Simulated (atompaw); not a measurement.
## Pseudopotential generation for Hg (Z = 80): PAW (atompaw), LDA (PW92), scalar-relativistic.

atompaw 4.2.0.5 was run on this input:

```
Hg 80
LDA-PW scalarrelativistic loggrid 2001 logderivrange -7 5 301
6 6 5 4 0 0
6 1 0
0 0 0
c
c
c
c
c
v
c
c
c
v
v
c
c
v
c
3
2.10 2.00 1.55 1.95
y
3.3
n
n
y
0.3
n
y
0.05
y
0.55
n
bloechl sinc
bessel
PWSCFOUT
UPFDX 0.0125d0 UPFXMIN -7.d0 UPFZMESH 80.d0
END
```

Command:

```bash
atompaw < Hg.input > Hg.log
```

The program printed (summary file):

```
[... start of the log left out ...]
 Exchange-correlation type: LDA, Perdew-Wang correlation

 Radial integration grid is logarithmic
 r0 =   8.5902065E-05 h =   6.8721652E-03   n =      2001 rmax =   8.0000000E+01

 Scalar relativistic calculation

 SCatom converged in   4 iterations
   nz     =  80.00
   delta  =       3.722010683642E-15

 Valence Electron Orbital energies:
  n  l      occupancy      energy
   6  0      2.0000000E+00 -5.2391853E-01
   5  1      6.0000000E+00 -4.9068076E+00
   6  1      0.0000000E+00 -8.6990056E-02
   5  2      1.0000000E+01 -7.4006184E-01

 Total energy
   Total                    :   -39223.95200846792432
   Valence                  :     -920.58303521626272

 PAW parameters:
       lmax =            3
         rc =    2.1098389212864994
        irc =         1472
   rc_shape =    2.0107432726019554
    rc_vloc =    1.5592765440662986
    rc_core =    1.9562210757454683

iter nodes cp cpmin cpmax 999 1 -3.0166980E+00 -1.0000000E+02 -2.6682823E+00
iter nodes del 999 1 0.60449978584693731
bsolv iter cp 1000 -3.2202436546696225
iter nodes cp cpmin cpmax 1000 1 -3.2202437E+00 -1.0000000E+02 -2.6682823E+00
iter nodes del 1000 1 1.0230622241867722
terminating projector 1000
```

The run stopped because the iteration for the Blöchl projector did not settle.

The run took about 8.7 s on one core of a shared server CPU.
